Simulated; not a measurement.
H$_{3}$AlCl$_{3}$N, charge +1, doublet, geometry from GFN2-xTB (such geometries of metal compounds can be far from the true shape) (a state made from the parent by changing its charge; the spin is typed, not shown lowest); RPA/6-31G* in the program.

Here is a job for the program.
Input:
```yaml
crystal:
  periodic: [false, false, false]
  atoms:
    - {symbol: Al, position_ang: [0.00085012, -0.01176619, -0.01249503]}
    - {symbol: Cl, position_ang: [1.98308457, 0.46306862, 0.29745726]}
    - {symbol: Cl, position_ang: [-0.90862762, -1.04601420, 1.52177131]}
    - {symbol: Cl, position_ang: [-1.13905497, 1.47702095, -0.86977047]}
    - {symbol: N, position_ang: [0.10292687, -1.42456968, -1.51281343]}
    - {symbol: H, position_ang: [-0.82124990, -1.76912089, -1.78726367]}
    - {symbol: H, position_ang: [0.64816276, -2.24633030, -1.23791628]}
    - {symbol: H, position_ang: [0.53971378, -1.05888185, -2.36347833]}
basis:
  gaussian:
    orbitals: 6-31G*
total_charge: 1
magnetization: {spin_polarized: true, initial_magnetization: 1}
correlation: {method: rpa}
```

The log (banner, timings and long lists left out):

```
Functional definition: HF
891 factors; integrals over basis functions are off by at most 6.0e-4 eV
mean field evaluation 1: about -45615.2274 eV, gradient 2.2e1 eV
mean field evaluation 2: about -45615.2464 eV, gradient 2.2e1 eV
mean field evaluation 4: about -45617.6000 eV, gradient 2.0e0 eV
mean field evaluation 8: about -45617.6364 eV, gradient 6.3e-2 eV
mean field evaluation 16: about -45617.5507 eV, gradient 5.9e0 eV
mean field evaluation 32: about -45617.7734 eV, gradient 3.2e-6 eV
mean field evaluation 64: about -45617.0332 eV, gradient 1.8e-1 eV
mean field evaluation 96: about -45618.0916 eV, gradient 1.1e-1 eV
mean field evaluation 128: about -45618.0128 eV, gradient 2.1e0 eV
mean field evaluation 160: about -45618.0907 eV, gradient 2.2e-3 eV
mean field evaluation 192: about -45617.6076 eV, gradient 5.4e-1 eV
mean field evaluation 224: about -45618.0901 eV, gradient 2.5e-1 eV
mean field -45618.09167862 eV, -1676.4339481362 hartree, gradient 2.1e-6 eV, S^2 0.757804; 19 other end points of the search recorded, 0 dependent functions left out
21 core orbitals not correlated
reference -45618.09167862 eV, -1676.4339481362 hartree; 16, 15 occupied and 60, 61 virtual orbitals, 891 factors
Total energy: -45636.51548800 eV, -1677.1110106429 hartree
```
